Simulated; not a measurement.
Input:

Input:
```yaml
crystal:
  periodic: [false, false, false]
  atoms:
    - {symbol: Li, position_ang: [-1.09905452, -0.98031635, -0.42148302]}
    - {symbol: O, position_ang: [0.35055651, 0.32100927, 0.03179574]}
    - {symbol: H, position_ang: [0.49271153, 0.37287484, 1.01008312]}
basis:
  gaussian:
    orbitals: def2-TZVP
hamiltonian:
  xc: b3lyp
  dispersion: d3bj
magnetization: {spin_polarized: true, initial_magnetization: 2}
phonons: {temperatures: {t_min: 298.15, t_max: 298.15, t_step: 100}}
```

Question: Predict the final energy.

Answer: -83.27340 Eh (B3LYP-D3(BJ)/def2-TZVP). This is bent LiOH in the triplet state that the input sets, an excited state; the molecule's ground state is a closed-shell singlet. The basis has 51 functions.
